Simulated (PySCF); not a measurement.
Species: (Me)3Ti-O-SiH3, C3H12OSiTi (singlet state).
Z-matrix (Å and degrees, PBE0-D3(BJ)/def2-SVP geometry), rows numbered from 1:
```
Ti
C   1  2.0568
C   1  2.0566  2  107.72
C   1  2.0574  2  107.84  3  -116.22
O   1  1.7753  2  111.05  3   121.46
Si  5  1.6623  1  176.84  2   -74.64
H   2  1.1044  1  108.80  3    53.67
H   2  1.1030  1  111.05  3   -66.46
H   2  1.1037  1  109.86  3   172.91
H   3  1.1045  1  108.54  2   -64.33
H   3  1.1036  1  110.02  2    54.83
H   3  1.1026  1  111.05  2   175.67
H   4  1.1038  1  110.23  2   172.61
H   4  1.1044  1  108.44  2    53.28
H   4  1.1031  1  110.88  2   -66.61
H   6  1.4931  5  109.76  2     5.38
H   6  1.4928  5  109.75 16   119.99
H   6  1.4931  5  109.76 16  -120.00
```

The closed-shell ground state was solved at several levels (PySCF, density fitting, gas phase, non-relativistic).

```
                          level  basis functions  HOMO (eV)  LUMO (eV)  gap (eV)  dipole (D)
B3LYP/pcSseg-1 (pcSseg-2 on Ti)              225      -7.34      -1.67      5.67        0.28
                 PBE0/def2-SVPD              237      -7.62      -1.43      6.19        0.09
  PBE/pcSseg-1 (pcSseg-2 on Ti)              225      -6.16      -2.58      3.58        0.38
```

Problem. What might PBE0/pcSseg-1 (pcSseg-2 on Ti) (225 basis functions) give for the same quantities?

Solution. HOMO -7.60 eV, LUMO -1.39 eV, gap 6.21 eV, dipole 0.27 D.

Problem. Over all these levels, which gives the widest orbital gap and which the narrowest?

Solution. PBE0/pcSseg-1 (pcSseg-2 on Ti) (global hybrid, 25 % exact exchange) has the widest, 6.21 eV, and PBE/pcSseg-1 (pcSseg-2 on Ti) (GGA) the narrowest, 3.58 eV. The two share the basis. From the narrowest to the widest the HOMO moves by -1.44 eV and the LUMO by +1.19 eV.

Problem. In the pcSseg-1 (pcSseg-2 on Ti) basis, how does the gap go with the fixed share of exact exchange?

Solution. PBE (0 %) 3.58 eV; B3LYP (20 %) 5.67 eV; PBE0 (25 %) 6.21 eV. Each rise in the share widens the gap here.

Problem. How far do the dipole and the HOMO energy spread over the levels?

Solution. The dipole runs from 0.09 to 0.38 D (mean 0.25 D) and the HOMO from -7.62 to -6.16 eV.

Wall-clock times with 18 atoms in the input: B3LYP/pcSseg-1 Ti:pcSseg-2 NMR shielding, 24 s; PBE0/pcSseg-1 Ti:pcSseg-2 NMR shielding, 35 s; PBE/pcSseg-1 Ti:pcSseg-2 NMR shielding, 37 s; TDDFT PBE0/def2-SVPD, 41 s. They ran on one thread of AMD EPYC 9R45. Each time covers all that its run computed. The hosts were shared, so the times are rough.
